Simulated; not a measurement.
Species: C₅H₉, charge 0, multiplicity 2. It need not be the lowest isomer of its formula. 
Geometry from a B3LYP-D3(BJ)/def2-TZVP optimisation:
```xyz
14

C      1.8943     0.1547    -0.8744
C      1.1760     0.9192     0.0204
C      0.0191     0.5520     0.6897
C     -0.6955    -0.7507     0.5532
C     -1.9870    -0.6250    -0.2707
H      2.7879     0.5435    -1.3412
H      1.5975    -0.8497    -1.1431
H      1.5513     1.9182     0.2230
H     -0.4398     1.2872     1.3424
H     -0.9509    -1.1260     1.5500
H     -0.0470    -1.5008     0.0976
H     -2.6670     0.1031     0.1761
H     -1.7648    -0.2941    -1.2864
H     -2.5079    -1.5829    -0.3273
```
Charge 0, spin multiplicity 2.

Basis-set convergence of Hartree-Fock and CCSD(T) correlation energies (hartree) with the program. Cores are frozen in the correlated levels unless marked. Open shells are spin-unrestricted. Spin-orbit coupling is left out. Non-relativistic.

The UHF reference is spin-contaminated (<S^2> 0.20 over the pure value in the largest basis). 

```csv
basis,functions,E(HF),"E(corr, CCSD(T))"
cc-pVDZ,115,-194.55481,-0.75547
cc-pVTZ,276,-194.60811,-0.90626
cc-pVQZ,545,-194.62045,-0.95087
```

Extrapolating the two largest sets (X = 3 and 4) as X^-3: E(corr) = (64·(-0.95087) - 27·(-0.90626))/37 = -0.9834 Eh, an estimate of the basis-set limit. The largest set recovers 96.7 % of it, the smallest 76.8 %.
